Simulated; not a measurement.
The numbers below are computed, except where a source is named.
Rb6+, 31 electrons, occupied as [Ar] 3d10 4s2 4p1. Code: a radial shooting solver on a logarithmic mesh with Libxc functionals. Model: scalar-relativistic Kohn-Sham, LDA (Slater exchange, Perdew-Wang correlation), spin-polarised, spherical densities, point nucleus; open shells are filled with parallel spins first (spin-orbit coupling, left out, can overturn this in heavy ions).

Normalised radial functions P(r) = r R(r), r in bohr:

```
   r/bohr * 3p down, o 3d down, + 4s up (the largest magnitude, 1.51, reaches the edge; | marks zero, & curves that meet)
 0.001759                             &+
 0.001999                             &+
 0.002272                             &+
 0.002582                             &+
 0.002958                             &+
 0.003362                             &+
 0.003821                             & +
 0.004343                             & +
 0.004936                             & +
  0.00561                             & +
 0.006377                             & +
 0.007247                             o*+
 0.008237                             o* +
 0.009362                             o* +
  0.01073                             o* +
  0.01219                             o* +
  0.01385                             o *+
  0.01575                             o * +
   0.0179                             o  *+
  0.02034                             o  *+
  0.02312                             o   &
  0.02628                             o  + *
  0.02986                             o  + *
  0.03394                             o  +   *
  0.03858                             |o+     *
   0.0442                             |&       *
  0.05023                             +o        *
  0.05709                            +| o         *
  0.06489                           + | o          *
  0.07375                          +  |  o          *
  0.08382                         +   |   o          *
  0.09526                        +    |    o         *
   0.1083                       +     |     o       *
   0.1231                       +     |       o    *
   0.1399                       +     |         &
   0.1602                        +    |      *    o
   0.1821                          +  | *            o
    0.207                          *  +                o
   0.2352                     *       |  +               o
   0.2674               *             |    +                o
   0.3039          *                  |       +              o
   0.3454      *                      |        +              o
   0.3925   *                         |         +              o
   0.4461  *                          |        +              o
   0.5071   *                         |     +                o
   0.5763     *                       | +                  o
   0.6603         *                +  |                 o
   0.7504             *       +       |              o
   0.8529                +*           |           o
   0.9694             +       *       |        o
    1.102           +            *    |      o
    1.252           +              *  |   o
    1.423            +              * |  o
    1.617               +            *| o
    1.838                  +          *o
    2.089                      +      &
    2.394                         +   &
    2.721                           + &
    3.092                            +&
    3.514                             &
    3.994                             &
     4.54                             &
```

3p down: eigenvalue -313.78 eV, 1 radial node at r = 0.194 bohr, <r> = 0.517 bohr, 90 % of the charge inside 0.787 bohr. 3d down: eigenvalue -193.26 eV, 0 radial nodes, <r> = 0.519 bohr, 90 % of the charge inside 0.843 bohr. 4s up: eigenvalue -110.46 eV, 3 radial nodes at r = 0.0515, 0.209, 0.613 bohr, <r> = 1.30 bohr, 90 % of the charge inside 1.87 bohr.

Time and hardware: the run behind this took 0.2 s of wall time on one thread (processor not recorded).
